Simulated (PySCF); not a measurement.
Dipole moment (D) of eight compounds of closed-shell metals: PBE beside PBE0, computed with PySCF for isolated molecules in the bases named; differences from unrounded values. The eight are the first of their class met in an unordered collection, after screening for sound electronic states; none was chosen by its value, except that the dipole had to exceed 0.05 D. Each molecule has one DFT geometry for both levels.

```csv
molecule,basis,PBE0,PBE,difference
"Al(Me)(SiH3)2 (CH9AlSi2), SMILES [CH3][Al]([SiH3])[SiH3]",def2-TZVP,1.30,?,?
"Al(H)(OMe)(OSiH3) (CH₇AlO₂Si), SMILES C[O][AlH][O][SiH3]",def2-TZVP,0.70,?,?
"Al(H)2(OH)(MeCN) (C₂H₆AlNO), SMILES CC#N.[OH][AlH2] (of its parts, which are bonded in the computed structure), neutral, multiplicity 1",def2-TZVP,8.33,8.06,-0.28
"GaF₂Br, SMILES [F][Ga]([F])[Br]",def2-TZVPD,1.44,?,?
"GaH6N3, SMILES [Ga]([NH2])([NH2])[NH2]",def2-TZVP,0.87,0.81,-0.06
"Al(F)(OMe)2 (C2H6AlFO2), SMILES C[O][Al]([F])[O]C",def2-TZVP,1.90,1.84,-0.07
"Al(Me)2(NH2) (C₂H₈AlN), SMILES [CH3][Al]([CH3])[NH2]",def2-TZVP,0.66,0.72,0.06
"Ga(Cl)2(OH)(NH3) (Cl₂GaH₄NO), SMILES N.[OH][Ga]([Cl])[Cl] (of its parts, which are bonded in the computed structure), neutral, multiplicity 1",def2-TZVP,4.92,4.88,-0.04
```

Q: Some entries are withheld; supply them. (Estimate from the structure and the level; the computed values follow.)

A: 
- Al(H)(OMe)(OSiH3) (CH₇AlO₂Si), SMILES C[O][AlH][O][SiH3], PBE: 0.72
- Al(H)(OMe)(OSiH3) (CH₇AlO₂Si), SMILES C[O][AlH][O][SiH3], difference: 0.02
- GaF₂Br, SMILES [F][Ga]([F])[Br], PBE: 1.40
- GaF₂Br, SMILES [F][Ga]([F])[Br], difference: -0.04
- Al(Me)(SiH3)2 (CH9AlSi2), SMILES [CH3][Al]([SiH3])[SiH3], PBE: 1.30
- Al(Me)(SiH3)2 (CH9AlSi2), SMILES [CH3][Al]([SiH3])[SiH3], difference: 0.00

PBE lies below PBE0 in 5 and above it in 2 of the eight; the mean signed difference is -0.05 and the largest -0.28 D.
